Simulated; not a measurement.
`C[SiH2]O[SiH2]F` + H₂Te → `F[SiH2][TeH]` + `C[SiH2]O` at 600 K and 1 bar (ligand exchange at the Si–O bond).

Computed with an electronic-structure code on PBE0-D4/def2-TZVP structures; ΔE is electronic, products minus reactants. CBS: MP2 limit from def2 TZ/QZ plus the TZ coupled-cluster correction, frozen cores. This one scheme is used for every species. Elements past krypton have def2 core potentials. For Te outer-core shells are correlated without core-valence functions, which leaves a few kJ/mol of doubt a bond. Each species was taken in one conformer, which may not be the lowest.

```tsv
species	CCSD(T)/CBS energy (Eh)	H − E (kJ/mol)	S (J/(mol·K))
`C[SiH2]O[SiH2]F`	-795.56184	278.8	493.2
H₂Te	-268.91024	52.9	255.0
`F[SiH2][TeH]`	-658.47489	113.5	377.5
`C[SiH2]O`	-405.96945	226.1	370.1
```

H − E and S are ideal-gas, rigid-rotor, harmonic terms from PBE0-D4/def2-TZVP, for one conformer and one mirror image of each species. 1 Eh = 2625.50 kJ/mol, R = 8.31446 J/(mol·K).

Task: By hand: ΔE, ΔH, ΔS and ΔG.

Result: ΔE = (-658.47489) + (-405.96945) − (-795.56184) − (-268.91024) = 0.02774 Eh = 72.8 kJ/mol. Δ(H − E) = 113.5 + 226.1 − 278.8 − 52.9 = 7.9, so ΔH = 80.7 kJ/mol. ΔS = 377.5 + 370.1 − 493.2 − 255.0 = -0.6 J/(mol·K). ΔG = 80.7 − 600 × (-0.6)/1000 = 81.1 kJ/mol.

Task: By hand: the equilibrium constant, and the temperature at which ΔG would vanish if ΔH and ΔS stayed fixed.

Result: log₁₀ K = −ΔG/(RT ln 10) = -7.1. ΔH and −TΔS have one sign here, so there is no such temperature. One of them is within its doubt of zero, so this could turn.

The number of gas molecules stays the same, so ΔS is small and ΔH decides. A doubt of 5 kJ/mol in ΔE shifts log₁₀ K by 0.4 here. Other conformers and mirror images would add mixing entropy, several J/(mol·K) or more a flexible species. Modes under 60 cm⁻¹, often nearly free rotors, make the harmonic entropy too high. These are equilibria of isolated gas molecules and say nothing of rates. Largest T1 diagnostic: 0.011 (customary marks: 0.02 for closed shells, 0.045 for open ones).

Wall times of runs on species here (3 to 12 atoms): PBE0-D4/def2-TZVP relaxation (4 runs), 1.4 s to 4 min each; PBE0-D4/def2-TZVP vibrational analysis (4 runs), 1.5 s to 4.7 min each. They ran on 2 to 4 threads of Arm Neoverse N1 or Arm Neoverse V2 (where recorded). Some hosts were shared, so the times are rough. The program was a development build.
